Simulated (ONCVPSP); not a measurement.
## Cutoff test, bismuth, ONCV

ONCVPSP 4.0.1 input, shortened (lines: element, Z, core and valence counts, functional; n l f; lmax; l rc ep ncon nbas qcut; lloc lpopt rc5 dvloc0; l nproj debl; icmod fcfact rcfact), PBEsol, scalar-relativistic:

```
  Bi 83.00   13    2  -116133      upf
    1    0    2.00
    2    0    2.00
    2    1    6.00
    3    0    2.00
    3    1    6.00
    3    2   10.00
    4    0    2.00
    4    1    6.00
    4    2   10.00
    4    3   14.00
    5    0    2.00
    5    1    6.00
    5    2   10.00
    6    0    1.75
    6    1    3.25
    1
    0    1.80    0.00    5    9    3.10
    1    2.05    0.00    4    8    4.80
    4    5    1.80    2.00
    0    2    1.40
    1    1    2.40
    1    0.40    0.00
```

For each optimised wave give the share of its norm inside rc, the residual kinetic energy above qcut (Ha) and the cutoffs (Ha) for errors of 10, 1, 0.1 and 0.01 mHa per electron.

```
         wave  norm inside rc  residual KE  10 mHa  1 mHa  0.1 mHa  0.01 mHa
           6s           0.332      1.0e-02     5.0   19.8     62.2      73.5
s projector 2           0.169      3.7e-02    13.3   74.4     90.1      99.2
           6p           0.191      7.5e-05     2.6    5.7      8.8      45.7
```

The occupied waves need 20 Ha and 62 Ha for 1 and 0.1 mHa. The cutoffs count occupied waves only; projector 2 of the s channel, the hardest unoccupied one, needs 74 Ha at the loose tolerance. Note: no bound ghost flagged; GHOST(+) flagged for s at 50.5 eV.

Timing: the ONCVPSP run behind this took 4.1 s (wall time) on one thread (processor not recorded).
